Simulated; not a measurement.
Species: Po50+. Configuration: [Ar] 3d10 4s2 4p4.

Method: scalar-relativistic Kohn-Sham, SCAN, spin-polarised, spherical densities, finite nucleus; open shells are filled with parallel spins first (spin-orbit coupling, left out, can overturn this in heavy ions); meta-GGA in the generalised Kohn-Sham scheme; Fermi nuclear charge, rms radius 5.5628 fm; computed with a radial shooting solver on a logarithmic mesh with Libxc functionals.

Energy parts (eV):
total: -553813.69
kinetic: 636533.88
electron-nucleus: -1286598.21
Hartree: 104378.07
exchange-correlation: -8127.44

Orbitals (lengths in bohr, moments of r in powers of bohr; r(max) is where P^2 peaks; r(90%) holds 90 % of the orbital's charge):
1s up: occ. 1; eigenvalue (eV) -95990.63; r(90%) 0.0285; <r> 0.01554; <r^4> 3.138e-07; r(max) 0.009479
1s down: occ. 1; eigenvalue (eV) -95988.08; r(90%) 0.0285; <r> 0.01554; <r^4> 3.138e-07; r(max) 0.009479
2s up: occ. 1; eigenvalue (eV) -19525.97; r(90%) 0.102; <r> 0.06528; <r^4> 0.00004448; r(max) 0.05518
2s down: occ. 1; eigenvalue (eV) -19524.39; r(90%) 0.102; <r> 0.06528; <r^4> 0.00004446; r(max) 0.05518
2p up: occ. 3; eigenvalue (eV) -17049.20; r(90%) 0.0972; <r> 0.05958; <r^4> 0.00003746; r(max) 0.04618
2p down: occ. 3; eigenvalue (eV) -17046.74; r(90%) 0.0972; <r> 0.05958; <r^4> 0.00003746; r(max) 0.04619
3s up: occ. 1; eigenvalue (eV) -6646.666; r(90%) 0.243; <r> 0.1661; <r^4> 0.001483; r(max) 0.1545
3s down: occ. 1; eigenvalue (eV) -6644.746; r(90%) 0.243; <r> 0.1661; <r^4> 0.001481; r(max) 0.1546
3p up: occ. 3; eigenvalue (eV) -5932.449; r(90%) 0.250; <r> 0.1676; <r^4> 0.001637; r(max) 0.1548
3p down: occ. 3; eigenvalue (eV) -5929.958; r(90%) 0.250; <r> 0.1676; <r^4> 0.001633; r(max) 0.1548
3d up: occ. 5; eigenvalue (eV) -5249.570; r(90%) 0.233; <r> 0.1514; <r^4> 0.001214; r(max) 0.1259
3d down: occ. 5; eigenvalue (eV) -5246.568; r(90%) 0.233; <r> 0.1513; <r^4> 0.001211; r(max) 0.1259
4s up: occ. 1; eigenvalue (eV) -3174.496; r(90%) 0.469; <r> 0.3319; <r^4> 0.02118; r(max) 0.3277
4s down: occ. 1; eigenvalue (eV) -3160.043; r(90%) 0.469; <r> 0.3320; <r^4> 0.02122; r(max) 0.3274
4p up: occ. 3; eigenvalue (eV) -2906.151; r(90%) 0.488; <r> 0.3430; <r^4> 0.02476; r(max) 0.3394
4p down: occ. 1; eigenvalue (eV) -2891.999; r(90%) 0.489; <r> 0.3431; <r^4> 0.02482; r(max) 0.3397

The highest occupied level is 4p down at -2892.0 eV. Spin moment in Bohr magnetons: 2. Summed over all electrons, <r^2> = 1.342 bohr^2, which gives a Langevin (diamagnetic) susceptibility term of -1.06 x 10^-6 cm^3/mol. The spin density at the nucleus is 42.52 e/bohr^3 (1s -29.61, 2s 17.87, 3s 61.32, 4s -7.07). For comparison, the ionisation energy in NIST's Atomic Spectra Database is 2873 eV (theoretical). In exact Kohn-Sham theory the highest level is minus the ionisation energy; the functional's error, spin-orbit coupling or QED terms that a run lacks, the filling of open shells and the uncertainty of a tabulated value can all part the two. The density falls to 0.001 e/bohr^3 at r = 0.87 bohr.

The run behind this needed 0.17 s on one thread (processor not recorded).
